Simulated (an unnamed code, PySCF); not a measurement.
Pair of molecules: HF (SMILES F) (first 2 atoms) with H4OSi (SMILES O[SiH3]); geometry from B3LYP-D3(BJ)/def2-TZVP, rigid monomers moved along the line of their centres of mass till H2···O3 is 1.94 Å.
(charge 0, multiplicity 1):
```xyz
8

F      1.011    -1.028     0.190
H      0.841    -0.834     1.096
O      0.413    -0.381     2.931
Si    -0.790     0.642     3.479
H      0.966    -0.838     3.571
H     -1.761    -0.106     4.308
H     -1.426     1.166     2.259
H     -0.204     1.734     4.287
```

Quantity: the interaction energy.

Counterpoise-corrected where a basis set is named; no monomer relaxation.

Frozen-core correlation. CBS: X⁻³ extrapolation of the correlation energy, Hartree–Fock from the larger set.

The values were computed with the unnamed code (Gaussian basis) for Hartree–Fock, density functionals and correlated methods; PySCF for the dispersion terms.

Costs are ratios of core time to PBE/def2-TZVPPD (roughly 7 s), for whole runs (searches for the state included, and forces where a run took them) on one shared machine, so rough; each difference counts from -325.5 meV (MP2/CBS(aug-cc-pV(D+d)Z, aug-cc-pV(T+d)Z) + ΔCCSD(T)/aug-cc-pV(D+d)Z, a level with limits of its own).

```
level                      basis functions  cost  difference (meV)
-------------------------  ---------------  ----  ----------------
MP2/aug-cc-pV(T+d)Z                    262  ×0.7               4.9
PBE/def2-TZVPPD                        213    ×1               5.1
PBE-D3(BJ)/def2-TZVPPD                 213    ×1             -17.7
PBE0/def2-TZVPPD                       213    ×1              -2.3
PBE0-D3(BJ)/def2-TZVPPD                213    ×1             -23.1
B3LYP/def2-TZVPPD                      213    ×1               9.8
B3LYP-D3(BJ)/def2-TZVPPD               213    ×1             -26.4
r2SCAN/def2-TZVPPD                     213    ×1              -7.7
r2SCAN-D3(BJ)/def2-TZVPPD              213    ×1             -16.0
wB97X-V/def2-TZVPPD                    213    ×3             -11.2
wB97M-V/def2-TZVPPD                    213    ×3              -7.1
CCSD(T)/aug-cc-pV(D+d)Z                123    ×4              22.8
```

The unnamed code is an electronic-structure program.
